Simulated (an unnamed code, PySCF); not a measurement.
CH₄ClFOSi. Atoms are numbered in the order given.

```xyz
9

Si     0.0754     0.1513     0.4500
F     -0.0078     1.7388     0.1421
Cl     1.8596    -0.5637    -0.2523
O     -1.1141    -0.6265    -0.3625
C     -2.5035    -0.3707    -0.2622
H     -0.0143    -0.0139     1.9134
H     -2.7472     0.6554    -0.5867
H     -2.8703    -0.5101     0.7709
H     -3.0326    -1.0801    -0.9150
```
Charge 0, spin multiplicity 1.

Geometry: B3LYP-D3(BJ)/def2-SVP. The structure was generated by enumeration, and PubChem lists no compound with its InChIKey, so it may never have been made. Other conformers were not sampled.

Vertical ionisation energy (IE) and electron affinity (EA) in eV. Rows of orbital energies are one-electron estimates. Where ΔSCF, EOM or ADC give a negative EA the extra electron is unbound and the value depends on the basis.

```tsv
level	IE	EA
−ε(HOMO), −ε(LUMO), CAM-B3LYP/def2-TZVP (PySCF)	10.45	-1.64
−ε(HOMO), −ε(LUMO), PBE/def2-TZVP (PySCF)	7.37	0.20
ΔSCF, CAM-B3LYP/def2-SVPD (unnamed code), final states of multiplicity 2 and 2	11.51	-1.64
ΔSCF, PBE/def2-SVPD (unnamed code), final states of multiplicity 2 and 2	…	…
```

Question: Fill in the missing entries. (The exact figures need the calculation; the answer reports its results.)

Answer: 
- ΔSCF, PBE/def2-SVPD (unnamed code), final states of multiplicity 2 and 2, IE: 10.74
- ΔSCF, PBE/def2-SVPD (unnamed code), final states of multiplicity 2 and 2, EA: -1.35

Question: What vertical singlet–triplet gap does ΔSCF give with CAM-B3LYP/def2-SVPD (unnamed code) and with PBE/def2-SVPD (unnamed code)? (Estimate from the structure and the level; the computed values follow.)

Answer: 8.14 and 7.22 eV (triplet above singlet where positive).
